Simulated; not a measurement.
The protactinium ion Pa2+, configuration [Rn] 5f2 6d1.

Calculated with a radial shooting solver on a logarithmic mesh with Libxc functionals: scalar-relativistic Kohn-Sham, r2SCAN, spin-unpolarised, spherical densities, finite nucleus; meta-GGA in the generalised Kohn-Sham scheme; Fermi nuclear charge, rms radius 5.6995 fm.

Energy parts (eV):
total: -739962.80
kinetic: 865356.04
electron-nucleus: -1867628.26
Hartree: 274898.70
exchange-correlation: -12589.28

Orbitals (lengths in bohr, moments of r in powers of bohr):
| orbital | occ. | eigenvalue (eV) | <r^4> |
|---|---|---|---|
| 1s | 2 | -113030.2 | 2.079e-07 |
| 2s | 2 | -21092.69 | 0.00002861 |
| 2p | 6 | -17598.13 | 0.00002577 |
| 3s | 2 | -5329.164 | 0.001008 |
| 3p | 6 | -4352.608 | 0.001194 |
| 3d | 10 | -3486.645 | 0.0009232 |
| 4s | 2 | -1365.805 | 0.02050 |
| 4p | 6 | -1045.453 | 0.02829 |
| 4d | 10 | -715.6615 | 0.03588 |
| 4f | 14 | -364.8787 | 0.04265 |
| 5s | 2 | -311.5788 | 0.3833 |
| 5p | 6 | -213.5174 | 0.6291 |
| 5d | 10 | -107.6526 | 1.333 |
| 5f | 2 | -14.5898 | 19.22 |
| 6s | 2 | -59.4494 | 9.501 |
| 6p | 6 | -35.8324 | 21.61 |
| 6d | 1 | -13.6252 | 127.6 |

The highest occupied level is 6d at -13.625 eV. The electron density at the nucleus is 6.295e+06 e/bohr^3 (large components only). The density falls to 0.001 e/bohr^3 at r = 4.09 bohr.

The calculation behind this took 0.24 s on one thread (processor not recorded).
